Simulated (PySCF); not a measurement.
C5H8O. Atoms are numbered in the order given.

```xyz
14

C      2.1361    -0.4037    -0.0299
C      0.8230    -0.1818    -0.0725
C     -0.2877    -1.1829     0.1101
C     -1.4554    -0.2705     0.4744
O     -1.2412     0.8975    -0.2803
C      0.1421     1.1553    -0.2837
H      2.8564     0.4070    -0.1739
H      2.5401    -1.4037     0.1482
H     -0.0611    -1.9504     0.8637
H     -0.4944    -1.6916    -0.8474
H     -2.4438    -0.6751     0.2133
H     -1.4489    -0.0503     1.5623
H      0.4219     1.8581     0.5280
H      0.4110     1.6284    -1.2420
```

Geometry optimised at PBE0-D3(BJ)/def2-SVP. The values are those of a single conformer.

Vertical ionisation energy (IE) and electron affinity (EA) in eV. Rows of orbital energies are one-electron estimates. Where ΔSCF, EOM or ADC give a negative EA the extra electron is unbound and the value depends on the basis.

```tsv
level	IE	EA
−ε(HOMO), −ε(LUMO), HF/def2-TZVP (PySCF)	9.60	-3.65
−ε(HOMO), −ε(LUMO), PBE/def2-TZVP (PySCF)	[?]	[?]
```

Question: What belongs in the gaps? (An estimate is asked for; the answer gives what the named calculation found.)

Answer: 
- −ε(HOMO), −ε(LUMO), PBE/def2-TZVP (PySCF), IE: 5.73
- −ε(HOMO), −ε(LUMO), PBE/def2-TZVP (PySCF), EA: 0.98
